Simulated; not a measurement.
Start from `F[SiH2][GeH]([F])[Cl]` and change one atom or group to get `C=[N][GeH]([F])[Cl]`.

PBE0-D4/def2-TZVP geometries, multiplicity 1. Each molecule was computed in one conformer, which needn't be the lowest.

Scalar relativity is left out up to krypton.

```json
{"property": "LUMO energy (PBE0/def2-TZVPP) / eV", "`F[SiH2][GeH]([F])[Cl]`": "-1.42"}
{"property": "LUMO energy (ωB97M-V/def2-TZVPP) / eV", "`F[SiH2][GeH]([F])[Cl]`": "0.41"}
{"property": "HOMO–LUMO gap (PBE0/def2-TZVPP) / eV", "`F[SiH2][GeH]([F])[Cl]`": "7.14"}
{"property": "LUMO energy (PBE/def2-TZVPP) / eV", "`F[SiH2][GeH]([F])[Cl]`": "-2.25"}
{"property": "size of the dipole moment (B3LYP/def2-TZVPP) / D", "`F[SiH2][GeH]([F])[Cl]`": "3.30"}
{"property": "size of the dipole moment (PBE/def2-TZVPP) / D", "`F[SiH2][GeH]([F])[Cl]`": "3.07"}
```

Problem. What does the change do to each property? (An estimate is asked.)

Solution. Computed: 
| property | `C=[N][GeH]([F])[Cl]` | shift |
| --- | --- | --- |
| LUMO energy (PBE0/def2-TZVPP) / eV | -1.51 | -0.09 |
| LUMO energy (ωB97M-V/def2-TZVPP) / eV | 0.74 | 0.33 |
| HOMO–LUMO gap (PBE0/def2-TZVPP) / eV | 6.37 | -0.77 |
| LUMO energy (PBE/def2-TZVPP) / eV | -2.63 | -0.38 |
| size of the dipole moment (B3LYP/def2-TZVPP) / D | 2.52 | -0.78 |
| size of the dipole moment (PBE/def2-TZVPP) / D | 2.38 | -0.69 |

With PBE0 the HOMO rises by 0.68 eV and the LUMO falls by 0.09 eV, so the gap narrows by about 0.77 eV. PBE moves the HOMO by 0.77 eV and ωB97M-V by 0.47 eV. Dipoles are sizes alone; their direction can turn.

B3LYP here is the variant with VWN-RPA as its local correlation; programs differ in this.

Positive LUMOs are unbound, so they and the gaps depend on the basis.

Wall times of runs on species here (8 atoms): PBE0-D4/def2-TZVPP single point (2 runs), 1.8 to 3.9 s each; B97M-V/def2-TZVPP single point, 3.1 s; wB97M-V/def2-TZVPP single point (2 runs), 5.5 to 15 s each; PBE0-D4/def2-TZVP relaxation (2 runs), 28 to 53 s each; PBE0-D4/def2-TZVP vibrational analysis, 76 s. They ran on 4 threads of Arm Neoverse V1 or Intel Xeon 6975P-C. The hosts were shared with other jobs. The program was a development build.
